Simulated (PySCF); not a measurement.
# The 9-electron isoelectronic series, spin-free X2C

Calculated with PySCF 2.14 from differences of total energies of unrestricted determinants, without spin-orbit coupling. Each ion has its own even-tempered basis scaled to its charge (18s13p5d5f4g for the first); frozen: nothing. Ionisation energies in eV, correlation energies of the ion in mhartree.

```csv
ion,configuration,UHF,LDA,PBE,PBE0,r2SCAN,MP2 (all electrons),E_corr MP2,"NIST (with spin-orbit, Breit and QED)"
Pu⁸⁵⁺,[He] 2s2 2p5 (2P),28199.2,28189.3,28197.4,28198.3,28205.8,28201.2,-456.4,26920 ± 220 (t)
Am⁸⁶⁺,[He] 2s2 2p5 (2P),28891.0,28880.9,28889.1,28890.1,28897.7,28893.0,-460.4,27550 ± 240 (t)
Cm⁸⁷⁺,[He] 2s2 2p5 (2P),29593.0,29582.8,29591.2,29592.1,29599.9,29595.1,-464.7,28180 ± 250 (t)
Bk⁸⁸⁺,[He] 2s2 2p5 (2P),30305.4,30295.0,30303.5,30304.5,30312.4,30307.5,-469.1,28800 ± 300 (t)
Cf⁸⁹⁺,[He] 2s2 2p5 (2P),31028.2,31017.7,31026.4,31027.3,31035.4,31030.3,-473.7,29500 ± 300 (t)
Es⁹⁰⁺,[He] 2s2 2p5 (2P),31761.7,31751.0,31759.8,31760.8,31769.0,31763.8,-478.5,30100 ± 300 (t)
Fm⁹¹⁺,[He] 2s2 2p5 (2P),32505.7,32494.9,32503.9,32504.9,32513.2,32507.9,-483.4,30800 ± 300 (t)
Md⁹²⁺,[He] 2s2 2p5 (2P),33260.8,33249.8,33259.0,33260.0,33268.4,33263.0,-488.6,31500 ± 400 (t)
No⁹³⁺,[He] 2s2 2p5 (2P),34026.6,34015.5,34024.9,34025.8,34034.4,34028.8,-494.0,32200 ± 400 (t)
Lr⁹⁴⁺,[He] 2s2 2p5 (2P),34803.3,34792.0,34801.6,34802.5,34811.2,34805.5,-499.6,32900 ± 400 (t)
```

Each ion has its own basis, so a series isn't perfectly smooth.

NIST values marked (s) are semi-empirical, (t) theoretical. Open shells are high-spin determinants of the terms that Hund's rules give.

Spin-orbit coupling of the open shells is absent from the calculated values and included in NIST's; it grows fast with Z.

At high Z the X2C-1e correlation energies are inflated by the missing two-electron picture change in the 1s pairs.
